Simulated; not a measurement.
Values are calculated unless marked as measured or tabulated.
Rn II, configuration [Xe] 4f14 5d9 6s2 6p6 (not the ground configuration).

Level of theory: scalar-relativistic Kohn-Sham, BLYP, spin-polarised, spherical densities, finite nucleus; open shells are filled with parallel spins first (spin-orbit coupling, left out, can overturn this in heavy ions); Fermi nuclear charge, rms radius 5.6915 fm (a radial shooting solver on a logarithmic mesh with Libxc functionals).

Energy parts (hartree):
| part | energy |
|---|---|
| total | -23546.5749 |
| kinetic | 26982.2652 |
| electron-nucleus | -59010.6847 |
| Hartree | 8901.7148 |
| exchange-correlation | -419.8702 |

Orbitals (lengths in bohr, moments of r in powers of bohr; r(max) is where P^2 peaks):
| orbital | occ. | eigenvalue (hartree) | <r^4> | <r^2> | r(max) |
|---|---|---|---|---|---|
| 1s up | 1 | -3622.644 | 2.784e-07 | 0.0003153 | 0.009128 |
| 1s down | 1 | -3622.644 | 2.784e-07 | 0.0003153 | 0.009128 |
| 2s up | 1 | -660.2611 | 0.00003935 | 0.004753 | 0.05343 |
| 2s down | 1 | -660.2557 | 0.00003935 | 0.004753 | 0.05343 |
| 2p up | 3 | -560.2382 | 0.00003375 | 0.004118 | 0.04490 |
| 2p down | 3 | -560.2336 | 0.00003375 | 0.004118 | 0.04490 |
| 3s up | 1 | -162.3867 | 0.001400 | 0.03048 | 0.1508 |
| 3s down | 1 | -162.3844 | 0.001400 | 0.03048 | 0.1508 |
| 3p up | 3 | -134.0897 | 0.001598 | 0.03196 | 0.1519 |
| 3p down | 3 | -134.0872 | 0.001598 | 0.03196 | 0.1519 |
| 3d up | 5 | -106.9093 | 0.001228 | 0.02651 | 0.1239 |
| 3d down | 5 | -106.9051 | 0.001228 | 0.02651 | 0.1239 |
| 4s up | 1 | -39.15791 | 0.02956 | 0.1435 | 0.3374 |
| 4s down | 1 | -39.15259 | 0.02956 | 0.1435 | 0.3375 |
| 4p up | 3 | -29.88786 | 0.04011 | 0.1654 | 0.3576 |
| 4p down | 3 | -29.88289 | 0.04010 | 0.1654 | 0.3576 |
| 4d up | 5 | -19.68490 | 0.05224 | 0.1832 | 0.3621 |
| 4d down | 5 | -19.67914 | 0.05220 | 0.1831 | 0.3621 |
| 4f up | 7 | -8.56309 | 0.07164 | 0.1961 | 0.3206 |
| 4f down | 7 | -8.55637 | 0.07142 | 0.1958 | 0.3206 |
| 5s up | 1 | -7.98719 | 0.6120 | 0.6576 | 0.7190 |
| 5s down | 1 | -7.95982 | 0.6109 | 0.6568 | 0.7185 |
| 5p up | 3 | -5.26437 | 1.029 | 0.8427 | 0.7990 |
| 5p down | 3 | -5.23316 | 1.029 | 0.8425 | 0.7984 |
| 5d up | 5 | -2.23315 | 2.564 | 1.279 | 0.9288 |
| 5d down | 4 | -2.20222 | 2.594 | 1.285 | 0.9286 |
| 6s up | 1 | -1.20784 | 18.94 | 3.590 | 1.608 |
| 6s down | 1 | -1.19744 | 19.25 | 3.618 | 1.613 |
| 6p up | 3 | -0.62745 | 52.92 | 5.844 | 1.963 |
| 6p down | 3 | -0.62289 | 53.81 | 5.893 | 1.970 |

The highest occupied level is 6p down at -16.950 eV. The electron density at the nucleus is 4.096e+06 e/bohr^3 (large components only). The density falls to 0.001 e/bohr^3 at r = 4.26 bohr. The spin density at the nucleus is -1.005 e/bohr^3 (1s -0.236, 2s -2.018, 3s 0.114, 4s 2.115, 5s -9.578, 6s 8.596). Spin moment in Bohr magnetons: 1.

The calculation behind this took 0.28 s on one thread (processor not recorded).
